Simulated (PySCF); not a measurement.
Al₂H₆, neutral, multiplicity 1. Atoms are numbered in the order given.

```xyz
8

Al     0.0000     0.0000     1.2991
Al     0.0000     0.0000    -1.2991
H     -1.1580     0.0000     0.0000
H      0.0000     1.4192     1.9874
H      0.0000    -1.4192     1.9874
H      1.1580     0.0000     0.0000
H      0.0000     1.4192    -1.9874
H      0.0000    -1.4192    -1.9874
```

Geometry: PBE0-D3(BJ)/def2-TZVP. The isomer is the one that the SMILES or the coordinates give; other isomers of the formula were not compared.

These are r2SCAN/def2-TZVPD run with PySCF values and carry that method's errors.

**Question.** Estimate the frontier levels, gap, dipole moment and polarisability. (An estimate is asked for; the answer gives what the named calculation found.)

**Answer.** 
```json
{
 "highest_occupied_level": "-7.67 eV",
 "lowest_empty_level": "-1.54 eV",
 "orbital_gap": "6.13 eV",
 "dipole_moment": "0.00 D",
 "quadrupole, principal values (traceless, Buckingham form, about the centre of nuclear charge)": "-5.80, -1.02, 6.82 D·Å",
 "mean_static_polarisability": "63.5 bohr³ (9.41 Å³)",
 "polarisability_principal_values": "53.2, 61.9, 75.5 bohr³"
}
```
